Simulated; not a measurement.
Reactions of C2H5NSe (`CC(=N)[SeH]`).

Program: an electronic-structure code. Geometries: PBE0-D4/def2-TZVP. ΔE: electronic, gas phase. CCSD(T)/CBS is the MP2 limit (def2-TZVPP, def2-QZVPP) plus CCSD(T) − MP2 in def2-TZVPP, frozen cores. This one scheme is used for every species. Elements past krypton have def2 core potentials. For In, Se, Sn outer-core shells are correlated without core-valence functions, which leaves a few kJ/mol of doubt a bond. Scalar relativity is left out up to krypton. Each species was taken in one conformer, which may not be the lowest.

Question: Order these by ΔE at CCSD(T)/CBS, lowest first. (Best estimate.)
A. `CC(=N)[SeH]` + `[SnH4]` → `[SeH][SnH3]` + `CC=N`
B. `CC(=N)[SeH]` + HCl → `CC(=N)Cl` + H₂Se
C. `CC(=N)[SeH]` + H₂ → H₂Se + `CC=N`
D. `CC(=N)[SeH]` + `NCS` → `CNCS` + `N=C[SeH]`
E. `CC(=N)[SeH]` + `[NH2][In]([OH])[SH]` → `C[O][In]([NH2])[SH]` + `N=C[SeH]`
F. `CC(=N)[SeH]` + H₂Se → `[SeH][SeH]` + `CC=N`
G. `CC(=N)[SeH]` + `C1=NCO1` → `[SeH]C1=NCO1` + `CC=N`
H. `CC(=N)[SeH]` + `CC` → `CC[SeH]` + `CC=N`

Answer: A (-24.2 kcal/mol), C (-9.0 kcal/mol), F (-4.2 kcal/mol), B (+1.5 kcal/mol), G (+3.5 kcal/mol), H (+5.7 kcal/mol), D (+13.7 kcal/mol), E (+21.8 kcal/mol).

Largest T1 diagnostic: 0.015, for `[NH2][In]([OH])[SH]`.

Wall-clock times of runs on species here (2 to 11 atoms): PBE0-D4/def2-TZVPP single point (18 runs), 0.05 to 8.5 s each; PBE0-D4/def2-TZVP vibrational analysis (17 runs), 0.15 s to 6.7 min each. They ran on 2 to 4 threads of various AMD EPYC and Arm Neoverse processors (where recorded). Some hosts were shared, so the times are rough. The program was a development build.
